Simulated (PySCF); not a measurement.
A species of formula C5H12P2 has this rotational fingerprint, computed with CAM-B3LYP/def2-SVPD in PySCF (dipole) on a GFN2-xTB geometry, gas phase:

```
Rotational constants : A = 3187, B = 1303, C = 1059 MHz
Dipole components    : |μa| = 0.49 D, |μb| = 0.00 D, |μc| = 0.15 D
Inertial defect      : -69.08 u·Å²
κ                    : -0.77
```

Question: Which structure is it? (One computed conformer of each.)
A. `[CH3:1]/[CH:2]=[P:3]/[CH2:4][P:5]([CH3:6])[CH3:7]` with C2–P3–C4–P5 60°, P3–C4–P5–C6 171°
B. `[CH2:1]=[CH:2][P:3]([PH2:4])[CH2:5][CH2:6][CH3:7]` with C1–C2–P3–P4 -20°, C2–P3–P4–H 173° and 81°, C2–P3–C5–C6 172°, P3–C5–C6–C7 178°
C. `[H]/[P:7]=[P:6]/[C:3]([CH2:2][CH3:1])([CH3:4])[CH3:5]` with C1–C2–C3–C4 177°, C2–C3–P6–P7 -137°
D. `[CH3:1][P:2]1[CH2:3][CH2:4][PH:5][CH2:6][CH2:7]1` with C1–P2–C3–C4 -164°, P2–C3–C4–P5 74°, C3–C4–P5–C6 -65°, C4–P5–C6–C7 65°

Answer: D. It is CP1CCPCC1, an asymmetric top, point group Cs. The candidates at the same level (rigid rotor, commonest isotopes):

| SMILES | A (MHz) | B (MHz) | C (MHz) | μa (D) | μb (D) | μc (D) | Δ (u·Å²) | point group | rotor |
| --- | --- | --- | --- | --- | --- | --- | --- | --- | --- |
| C/C=P/CP(C)C | 3420 | 865.6 | 854.8 | 0.82 | 0.26 | 0.42 | -140.42 | C1 | near-prolate asymmetric top |
| C=CP(P)CCC | 2614 | 1019 | 833.7 | 0.53 | 0.46 | 0.33 | -83.32 | C1 | asymmetric top |
| CP1CCPCC1 | 3187 | 1303 | 1059 | 0.49 | 0.00 | 0.15 | -69.08 | Cs | asymmetric top |
| [H]/P=P/C(C)(C)CC | 2401 | 1255 | 1128 | 1.23 | 0.34 | 0.33 | -165.39 | C1 | asymmetric top |

`[H]/P=P/C(C)(C)CC` has A 25 % too low; `C/C=P/CP(C)C` has B 34 % too low; `C=CP(P)CCC` has B 22 % too low. In the right answer the mirror of this Cs structure is the ac plane, so μb vanishes by symmetry. No structure here is proved a minimum.

Timing: 4 timed runs behind this (TDDFT CAM-B3LYP/def2-SVPD; inputs of 19 atoms) needed 53 s to 2.5 min of wall time each, on one thread of various Arm Neoverse and Intel Xeon processors (where recorded). Some hosts were shared with other jobs, which can slow a run.
